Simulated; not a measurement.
## Nudged elastic band run: SiH₁₈C₃₆

The input (input.yaml):

```yaml
crystal:
  lattice:
    - [7.573114, 0.0, 0.0]
    - [3.786557, 6.558509, 0.0]
    - [0.0, 0.0, 17.776426]
  atoms:
    - { symbol: H, position: [0.1111111, 0.1111111, 0.0562543] }
    - { symbol: H, position: [0.4444444, 0.1111111, 0.0562543] }
    - { symbol: H, position: [0.7777778, 0.1111111, 0.0562543] }
    - { symbol: H, position: [0.1111111, 0.4444444, 0.0562543] }
    - { symbol: H, position: [0.4444444, 0.4444444, 0.0562543] }
    - { symbol: H, position: [0.7777778, 0.4444444, 0.0562543] }
    - { symbol: H, position: [0.1111111, 0.7777778, 0.0562543] }
    - { symbol: H, position: [0.4444444, 0.7777778, 0.0562543] }
    - { symbol: H, position: [0.7777778, 0.7777778, 0.0562543] }
    - { symbol: C, position: [0.1111111, 0.1111111, 0.118134] }
    - { symbol: C, position: [0.4444444, 0.1111111, 0.118134] }
    - { symbol: C, position: [0.7777778, 0.1111111, 0.118134] }
    - { symbol: C, position: [0.1111111, 0.4444444, 0.118134] }
    - { symbol: C, position: [0.4444444, 0.4444444, 0.118134] }
    - { symbol: C, position: [0.7777778, 0.4444444, 0.118134] }
    - { symbol: C, position: [0.1111111, 0.7777778, 0.118134] }
    - { symbol: C, position: [0.4444444, 0.7777778, 0.118134] }
    - { symbol: C, position: [0.7777778, 0.7777778, 0.118134] }
    - { symbol: C, position: [-0.1111111, 0.2222222, 0.147121] }
    - { symbol: C, position: [0.2222222, 0.2222222, 0.147121] }
    - { symbol: C, position: [0.5555556, 0.2222222, 0.147121] }
    - { symbol: C, position: [-0.1111111, 0.5555556, 0.147121] }
    - { symbol: C, position: [0.2222222, 0.5555556, 0.147121] }
    - { symbol: C, position: [0.5555556, 0.5555556, 0.147121] }
    - { symbol: C, position: [-0.1111111, 0.8888889, 0.147121] }
    - { symbol: C, position: [0.2222222, 0.8888889, 0.147121] }
    - { symbol: C, position: [0.5555556, 0.8888889, 0.147121] }
    - { symbol: C, position: [-0.11011258, 0.22280749, 0.23411511] }
    - { symbol: C, position: [0.22061678, 0.22282091, 0.234098] }
    - { symbol: C, position: [0.55576636, 0.22174774, 0.23418694] }
    - { symbol: C, position: [-0.1125865, 0.55847971, 0.23309809] }
    - { symbol: C, position: [0.22217697, 0.55439442, 0.23334004] }
    - { symbol: C, position: [0.55672075, 0.55439393, 0.23334152] }
    - { symbol: C, position: [-0.1099217, 0.89008268, 0.23669798] }
    - { symbol: C, position: [0.22358988, 0.8861016, 0.23102989] }
    - { symbol: C, position: [0.55313957, 0.89010315, 0.23669773] }
    - { symbol: C, position: [0.00603484, 0.00056615, 0.26367279] }
    - { symbol: C, position: [0.32668369, 0.00061507, 0.26365402] }
    - { symbol: C, position: [0.66623473, 0.00082331, 0.26285012] }
    - { symbol: C, position: [-0.00258952, 0.33850168, 0.25974354] }
    - { symbol: C, position: [0.33317779, 0.33271871, 0.26119046] }
    - { symbol: C, position: [0.66738017, 0.33271687, 0.26120067] }
    - { symbol: C, position: [0.00037338, 0.66669068, 0.26153504] }
    - { symbol: C, position: [0.3350109, 0.66326001, 0.25921193] }
    - { symbol: C, position: [0.66621222, 0.66671229, 0.26153845] }
    - { symbol: H, position: [0.66442528, 0.00446667, 0.32538452] }
    - { symbol: H, position: [-0.00695423, 0.34733478, 0.32192641] }
    - { symbol: H, position: [0.33271045, 0.33385295, 0.32380137] }
    - { symbol: H, position: [0.66670956, 0.33388075, 0.32381531] }
    - { symbol: H, position: [0.00223863, 0.66170836, 0.32407843] }
    - { symbol: H, position: [0.33722464, 0.65886959, 0.32132165] }
    - { symbol: H, position: [0.66937896, 0.66166391, 0.32408049] }
    - { symbol: Si, position: [1.16449773, 0.00415788, 0.35274605] }
    - { symbol: H, position: [1.07814593, 0.17686735, 0.40875] }
    - { symbol: H, position: [1.25412296, -0.17408215, 0.40550187] }
basis:
  ecutwfc: 420.0
kpoints:
  mp_grid: { grid: [2, 2, 1] }
hamiltonian:
  xc: pbesol
  pseudopotentials: { kind: paw, paw: { folder: soft_1 } }
scf:
  occupations: { method: gaussian, width: 0.02 }
  lower_state_search: "off"
neb:
  images: 5
  f_tol: 0.05
  initial_path: idpp
  max_iterations: 29
  spring: { min: 2.0, max: 10.0 }
  constraints:
    - { sites: [0, 1, 2, 3, 4, 5, 6, 7, 8, 9, 10, 11, 12, 13, 14, 15, 16, 17, 18, 19, 20, 21, 22, 23, 24, 25, 26] }
  final_atoms:
    - { symbol: H, position: [0.1111111, 0.11111111, 0.05625428] }
    - { symbol: H, position: [0.44444442, 0.11111111, 0.05625428] }
    - { symbol: H, position: [0.77777774, 0.11111111, 0.05625428] }
    - { symbol: H, position: [0.1111111, 0.44444443, 0.05625428] }
    - { symbol: H, position: [0.44444442, 0.44444443, 0.05625428] }
    - { symbol: H, position: [0.77777774, 0.44444443, 0.05625428] }
    - { symbol: H, position: [0.1111111, 0.77777775, 0.05625428] }
    - { symbol: H, position: [0.44444442, 0.77777775, 0.05625428] }
    - { symbol: H, position: [0.77777773, 0.77777775, 0.05625428] }
    - { symbol: C, position: [0.1111111, 0.11111111, 0.11813398] }
    - { symbol: C, position: [0.44444442, 0.11111111, 0.11813398] }
    - { symbol: C, position: [0.77777774, 0.11111111, 0.11813398] }
    - { symbol: C, position: [0.1111111, 0.44444443, 0.11813398] }
    - { symbol: C, position: [0.44444442, 0.44444443, 0.11813398] }
    - { symbol: C, position: [0.77777774, 0.44444443, 0.11813398] }
    - { symbol: C, position: [0.1111111, 0.77777775, 0.11813398] }
    - { symbol: C, position: [0.44444442, 0.77777775, 0.11813398] }
    - { symbol: C, position: [0.77777773, 0.77777775, 0.11813398] }
    - { symbol: C, position: [-0.11111111, 0.22222221, 0.14712097] }
    - { symbol: C, position: [0.22222221, 0.22222221, 0.14712097] }
    - { symbol: C, position: [0.55555553, 0.22222221, 0.14712097] }
    - { symbol: C, position: [-0.11111111, 0.55555554, 0.14712097] }
    - { symbol: C, position: [0.22222221, 0.55555554, 0.14712097] }
    - { symbol: C, position: [0.55555552, 0.55555554, 0.14712097] }
    - { symbol: C, position: [-0.11111111, 0.88888886, 0.14712097] }
    - { symbol: C, position: [0.2222222, 0.88888886, 0.14712097] }
    - { symbol: C, position: [0.55555552, 0.88888886, 0.14712097] }
    - { symbol: C, position: [-0.11123256, 0.22250191, 0.23362161] }
    - { symbol: C, position: [0.22199196, 0.22257753, 0.23397431] }
    - { symbol: C, position: [0.55547468, 0.22258779, 0.23395386] }
    - { symbol: C, position: [-0.11128647, 0.555923, 0.23360438] }
    - { symbol: C, position: [0.22228547, 0.55549379, 0.23376489] }
    - { symbol: C, position: [0.55542538, 0.5559211, 0.23356639] }
    - { symbol: C, position: [-0.11054499, 0.88866886, 0.23445692] }
    - { symbol: C, position: [0.22194392, 0.88863585, 0.23446865] }
    - { symbol: C, position: [0.55554375, 0.88898722, 0.23429767] }
    - { symbol: C, position: [-0.00052012, 0.00120093, 0.26377622] }
    - { symbol: C, position: [0.3329604, 0.00024944, 0.2610677] }
    - { symbol: C, position: [0.66683061, 0.00025531, 0.26104697] }
    - { symbol: C, position: [-0.00035997, 0.33410574, 0.26056323] }
    - { symbol: C, position: [0.33324583, 0.33357215, 0.26118949] }
    - { symbol: C, position: [0.66626872, 0.33413648, 0.2605512] }
    - { symbol: C, position: [-6.422e-05, 0.66597742, 0.26100811] }
    - { symbol: C, position: [0.33420473, 0.66593754, 0.26098348] }
    - { symbol: C, position: [0.66676738, 0.66651474, 0.26112286] }
    - { symbol: H, position: [0.66663209, 0.00163725, 0.32424724] }
    - { symbol: H, position: [-0.00098752, 0.33422728, 0.32351445] }
    - { symbol: H, position: [0.33286959, 0.3343642, 0.32378287] }
    - { symbol: H, position: [0.66638344, 0.33453295, 0.32346735] }
    - { symbol: H, position: [0.00064279, 0.66358656, 0.32339066] }
    - { symbol: H, position: [0.33591365, 0.66348604, 0.32335447] }
    - { symbol: H, position: [0.66742038, 0.66506771, 0.32370044] }
    - { symbol: Si, position: [0.98307334, 0.0334493, 0.37391554] }
    - { symbol: H, position: [1.33206942, 0.00142302, 0.32423247] }
    - { symbol: H, position: [1.1001104, -0.19417358, 0.39545208] }
  order_check: true
```

Launched with:

```bash
$ dft run input.yaml --threads 2 --pin off --max-ram 5120MiB --backend cpu --events-out ev --progress --plain --runs-dir out
```

Output, in part (warnings, iteration lines):

```
NEB end point (image 0): max|allowed force component| = 2.008e-2 eV/Å (the criterion of neb.relax_end_points is 1.000e-2)
NEB end point (image 6): max|allowed force component| = 2.400e-2 eV/Å (the criterion of neb.relax_end_points is 1.000e-2)
NEB iter   1: max|band force component| = 2.778e0 eV/Å  barrier→ = 2.8460 eV  barrier← = 2.4397 eV  Δτ_max = 0.2000 Å  (75 SCF iters)
NEB iter   2: max|band force component| = 1.268e0 eV/Å  barrier→ = 1.9802 eV  barrier← = 1.5739 eV  Δτ_max = 0.2000 Å  (40 SCF iters)
NEB iter   3: max|band force component| = 3.048e0 eV/Å  barrier→ = 2.0257 eV  barrier← = 1.6194 eV  Δτ_max = 0.1005 Å  (41 SCF iters)
NEB iter   4: max|band force component| = 5.105e-1 eV/Å  barrier→ = 1.8904 eV  barrier← = 1.4841 eV  Δτ_max = 0.0979 Å  (38 SCF iters)
NEB iter   5: max|band force component| = 1.618e-1 eV/Å  barrier→ = 1.8794 eV  barrier← = 1.4731 eV  CI = image 3  Δτ_max = 0.1257 Å  (37 SCF iters)
NEB iter   6: max|band force component| = 2.623e-1 eV/Å  barrier→ = 1.8941 eV  barrier← = 1.4878 eV  CI = image 3  Δτ_max = 0.0460 Å  (35 SCF iters)
NEB iter   7: max|band force component| = 1.729e-1 eV/Å  barrier→ = 1.8889 eV  barrier← = 1.4826 eV  CI = image 3  Δτ_max = 0.0201 Å  (34 SCF iters)
NEB iter   8: max|band force component| = 5.610e-2 eV/Å  barrier→ = 1.8884 eV  barrier← = 1.4821 eV  CI = image 3  Δτ_max = 0.0109 Å  (30 SCF iters)
NEB iter   9: max|band force component| = 2.719e-2 eV/Å  barrier→ = 1.8882 eV  barrier← = 1.4819 eV  CI = image 3  CI's point: of a kind that is not told: the force calls were inconclusive, a negative curvature could not be distinguished from the path's own, the only one lies far off the path, or fixed occupations may fill a level only in part  Δτ_max = 0.0000 Å  (309 SCF iters)
```

The run converged. By the program's own check the climbing image is of a kind that is not told: the force calls were inconclusive, a negative curvature could not be distinguished from the path's own, the only one lies far off the path, or fixed occupations may fill a level only in part (lowest curvatures found: -1.61 and 0.24 eV/Å²). Limits of this set-up: thin slab, slab without dipole correction, no dispersion correction for a molecule that may bind weakly, PAW files made for another functional.

Final band (atoms are numbered from 1 in the order of the input):

```json
{"image": "0", "path coordinate (Å)": "0.00", "energy (eV)": "0.00", "C38–Si53 (Å)": "2.00", "Si53–H54 (Å)": "1.51", "C38–H54 (Å)": "3.08"}
{"image": "1", "path coordinate (Å)": "0.93", "energy (eV)": "0.74", "C38–Si53 (Å)": "2.20", "Si53–H54 (Å)": "1.46", "C38–H54 (Å)": "2.68"}
{"image": "2", "path coordinate (Å)": "1.32", "energy (eV)": "1.67", "C38–Si53 (Å)": "2.54", "Si53–H54 (Å)": "1.46", "C38–H54 (Å)": "2.51"}
{"image": "3", "path coordinate (Å)": "1.67", "energy (eV)": "1.89", "C38–Si53 (Å)": "2.84", "Si53–H54 (Å)": "1.51", "C38–H54 (Å)": "2.35"}
{"image": "4", "path coordinate (Å)": "2.13", "energy (eV)": "1.76", "C38–Si53 (Å)": "2.88", "Si53–H54 (Å)": "1.59", "C38–H54 (Å)": "1.93"}
{"image": "5", "path coordinate (Å)": "2.62", "energy (eV)": "1.08", "C38–Si53 (Å)": "2.86", "Si53–H54 (Å)": "1.89", "C38–H54 (Å)": "1.39"}
{"image": "6", "path coordinate (Å)": "3.42", "energy (eV)": "0.41", "C38–Si53 (Å)": "3.23", "Si53–H54 (Å)": "2.68", "C38–H54 (Å)": "1.12"}
```

The run took 18 min on 2 threads of Intel(R) Xeon(R) Platinum 8259CL CPU @ 2.50GHz (Skylake/Cascade Lake), on a shared host, peak memory 3.2 GiB.
